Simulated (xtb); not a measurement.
CH₇AlO₃Si, SMILES C[SiH2][O][Al]([OH])[OH]. All values are semi-empirical tight-binding results from xtb (GFN2-xTB unless named), good for trends rather than for accurate numbers. Coordinates come from a GFN2-xTB optimisation. The structure was generated by enumeration; whether it is a known compound was not checked. Other conformers were not sampled.

Optimised geometry:

```xyz
13

Si    -1.6667     0.9399     0.3419
C     -2.8319    -0.4563     0.8934
O     -0.2230     0.2869    -0.0207
Al     1.3178    -0.2830    -0.3418
O      1.5859    -1.8320    -0.8708
O      2.5676     0.7703    -0.1082
H     -1.4603     1.9113     1.4209
H     -2.1533     1.5769    -0.8880
H     -2.9757    -1.1934     0.1073
H     -2.4447    -0.9797     1.7641
H     -3.8088    -0.0609     1.1551
H      1.0827    -2.6067    -1.0793
H      3.5107     0.8089    -0.1863
```

A frequency run showed that this geometry is not a minimum.

For metal compounds this method's bond lengths and energies can be far off.

Computed properties:
- orbital gap: 3.84 eV

Task: Give the atomic charges and the Wiberg bond orders between heavy atoms. (The exact figures need the calculation; the answer reports its results.)

Result: charges (e) Si1 0.53, C2 -0.20, O3 -0.42, Al4 0.47, O5 -0.47, O6 -0.46, H7 -0.08, H8 -0.09, H9 0.03, H10 0.03, H11 0.02, H12 0.32, H13 0.32. Bond orders Si1–C2 0.90, Si1–O3 1.05, O3–Al4 1.21, Al4–O5 1.32, Al4–O6 1.34.
